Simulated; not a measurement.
Reactions of CH₈AsNSi, SMILES `CN[SiH2][AsH2]`.

Gas-phase electronic energies from the program, PBE0-D4/def2-TZVP geometries. CCSD(T)/CBS is the MP2 limit (def2-TZVPP, def2-QZVPP) plus CCSD(T) − MP2 in def2-TZVPP, frozen cores. This one scheme is used for every species, atoms too. For atomizations the MP2-based limit and the directly extrapolated one differ by several kJ/mol either way, and by 10 to 25 for some Ge, Se and Sn compounds, so smaller differences from it don't rank the levels. DFT in def2-TZVPP. Open shells (•) are unrestricted, without spin–orbit coupling. Spin–orbit coupling would lower the free atoms: a little for C, Si. Elements past krypton have def2 core potentials. Bonds to As, In are less sure, by a few kJ/mol each and by 10 to 20 or more in all where they break to atoms, as the def2 sets lack core-valence functions. Scalar relativity is left out up to krypton. One conformer a species, not always the lowest.

```
                                                                           reaction  PBE-D4 (eV)  CCSD/CBS(def2) (eV)
                    `CN[SiH2][AsH2]` + `CNC[SiH3]` → `CNC[AsH2]` + `CN[SiH2][SiH3]`         0.48                 0.57
                                `CN[SiH2][AsH2]` + CH₃NH₂ → `CN[SiH2]NC` + `[AsH3]`        -0.25                -0.36
                  `CN[SiH2][AsH2]` + `C=C[SiH2]S` → `CN[SiH2]S` + `C=C[SiH2][AsH2]`        -0.06                -0.06
`CN[SiH2][AsH2]` + `N[CH]([SiH3])[InH2]` → `N[CH]([AsH2])[InH2]` + `CN[SiH2][SiH3]`         0.46                 0.57
   `CN[SiH2][AsH2]` + `F[B]([AlH2])[SiH3]` → `CN[SiH3]` + `F[B]([SiH3])[AlH][AsH2]`        -0.38                -0.39
                                              `CN[SiH2][AsH2]` → `CN([SiH3])[AsH2]`         0.72                 0.66
                      `CN[SiH2][AsH2]` + `C[SiH3]` → `C[SiH2][SiH2][AsH2]` + CH₃NH₂         0.25                 0.45
                                    `CN[SiH2][AsH2]` + H₂O → `O[AsH2]` + `CN[SiH3]`         0.75                 0.74
                            `CN[SiH2][AsH2]` + `COC=O` → `CN[SiH2]C=O` + `CO[AsH2]`         1.35                 1.22
                                      `CN[SiH2][AsH2]` → As• + C• + 8 H• + N• + Si•        40.16                39.32
```

(1) Give the CCSD(T)/CBS values in the same order. (Estimate.)

Largest T1 diagnostic: 0.015, for `COC=O`.

## Answers

(1) Computed: 0.56, -0.35, -0.06, 0.54, -0.39, 0.65, 0.43, 0.76, 1.24, 39.82 eV.

Wall-clock times of runs on species here (3 to 15 atoms): PBE-D4/def2-TZVPP single point (23 runs), 0.25 to 4.6 s each on 2 to 4 threads; PBE0-D4/def2-TZVPP single point (23 runs), 0.2 to 5.5 s each on 2 to 4 threads; MP2/def2-QZVPP single point (20 runs), 4.9 to 43 s each on 2 to 4 threads; CCSD(T)/def2-QZVPP single point (2 runs), 1.4 s to 2.5 min each on 2 threads; CCSD(T)/def2-TZVPP single point (23 runs), 0.3 s to 19 min each on 2 to 4 threads; PBE0-D4/def2-TZVP vibrational analysis (17 runs), 0.8 s to 5.1 min each on 2 to 4 threads. They ran on various AMD EPYC, Arm Neoverse and Intel Xeon processors (where recorded). Some hosts were shared with other jobs. The program was a development build.
